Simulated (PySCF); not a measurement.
# Simulated absorption spectrum

Species: Ga(NCMe)H3, C₂H₆GaN.
SMILES: `[H][Ga]([H])([H])<-[N]#CC`

Computed with PySCF, TDDFT PBE0/def2-SVPD, vertical, gas phase, core orbitals frozen in the response. Geometry: PBE0-D3(BJ)/def2-SVP; no solvent, vibrations or thermal averaging. Relativistic effects, spin–orbit coupling among them, are left out although an element past zinc is present.

Computed states:

```csv
state,E (eV),f
S1,5.61,0.0000
S2,5.67,0.0076
S3,5.67,0.0083
S4,5.91,0.195
S5,6.25,0.015
S6,6.26,0.015
S7,6.98,0.0037
S8,6.98,0.0039
S9,7.31,0.127
S10,7.31,0.128
S11,7.97,0.0000
S12,8.15,0.0000
S13,8.34,0.0000
S14,8.34,0.0003
```

Each state is given a Gaussian of 0.4 eV full width at half maximum, with ε(max) = 2.175×10⁸ f / Δν̃ (Δν̃ the width in cm⁻¹). The cross-section is σ = 3.8235×10⁻²¹ ε cm², given in Mb (10⁻¹⁸ cm²). The width is an assumption, not a result. The curve ends short of the highest state used, and states not computed would add to its high-energy end.

**Question.** What does the envelope look like, and where are its maxima?

**Answer.** 
| λ (nm) | σ (Mb) |
| --- | --- |
| 160.1 | 2.62 |
| 162.6 | 12.14 |
| 165.1 | 33.66 |
| 167.6 | 58.26 |
| 170.1 | 65.65 |
| 172.6 | 50.29 |
| 175.1 | 27.61 |
| 177.6 | 11.79 |
| 180.1 | 4.45 |
| 182.5 | 1.77 |
| 185.0 | 0.87 |
| 187.5 | 1.05 |
| 190.0 | 2.29 |
| 192.5 | 4.65 |
| 195.0 | 8.08 |
| 197.5 | 12.81 |
| 200.0 | 19.77 |
| 202.5 | 29.67 |
| 205.0 | 41.06 |
| 207.5 | 50.07 |
| 210.0 | 52.72 |
| 212.4 | 48.23 |
| 214.9 | 38.45 |
| 217.4 | 27.20 |
| 219.9 | 17.42 |
| 222.4 | 10.33 |
| 224.9 | 5.77 |
| 227.4 | 3.07 |
| 229.9 | 1.56 |
| 232.4 | 0.75 |
| 234.9 | 0.34 |
| 237.4 | 0.15 |
| 239.9 | 0.06 |
| 242.3 | 0.02 |
| 244.8 | 0.01 |
| 247.3 | 0.00 |

Maxima: 210 nm (5.91 eV), ε about 14000, made up of S4 (95%); 170 nm (7.31 eV), ε about 17000, made up of S9 (50%) and S10 (50%) (ε in L mol⁻¹ cm⁻¹; maxima over ε = 5, shares over 10%).

**Question.** Coming from long wavelengths, where does ε first pass 100 L mol⁻¹ cm⁻¹?

**Answer.** At about 235 nm (5.29 eV), 0.33 eV below S1.

**Question.** What would ε be at 7.31 eV, the highest of these maxima, with half the width (0.2 eV)?

**Answer.** About 34500 L mol⁻¹ cm⁻¹ against 17300, a factor of about 1.99; a lone state at its own centre would give exactly 2.

**Question.** On this curve, what absorbance would a 10⁻³ mol/L sample give at 222 nm over a 1 cm path?

**Answer.** 222 nm is 5.585 eV, where ε is about 3000 L mol⁻¹ cm⁻¹, so A = ε c l ≈ 3 (Beer–Lambert, with the gas-phase spectrum and the assumed width).

Time and hardware: the TDDFT PBE0/def2-SVPD run behind this (10 atoms in its input) took 58 s (wall time) on one thread of Intel Xeon at 2.5 GHz, with a peak memory of 0.65 GiB. The host was shared with other jobs, which can slow a run.
